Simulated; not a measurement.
Spin states of [TaO]+, started linear. Each multiplicity (1, 3, 5) was relaxed separately from this start (or a copy with other small noise):

```xyz
2

Ta     0.0103    -0.0143    -1.0677
O     -0.0103     0.0143     1.0677
```

Charge 1. Energies are electronic, without zero-point terms. Only these multiplicities were tried. The multiplicity alone is fixed; the spatial state is the one that the search reached.

Results with PBE0/def2-TZVP with def2 ECPs (unrestricted):

```
state                          ΔE (kcal/mol)  <S²>  point group     bonding  Hessian
-----------------------------  -------------  ----  -----------  ----------  -------
broken-symmetry M_S = 0 state            5.4  0.98          C∞v  same bonds  minimum
triplet                                  0.0  2.02          C∞v  same bonds  minimum
quintet                                 77.2  6.00          C∞v  same bonds  minimum
```

- broken-symmetry M_S = 0 state: Bonds (Å): Ta1–O2 1.658.
- triplet: Distances (Å): Ta1–O2 1.660.
- quintet: Bonds (Å): Ta1–O2 1.864.

Spin–orbit coupling is left out, which matters for heavy atoms.
broken-symmetry M_S = 0 state: With <S²> = 0.98, this M_S = 0 solution mixes singlet and triplet and is not a pure singlet.
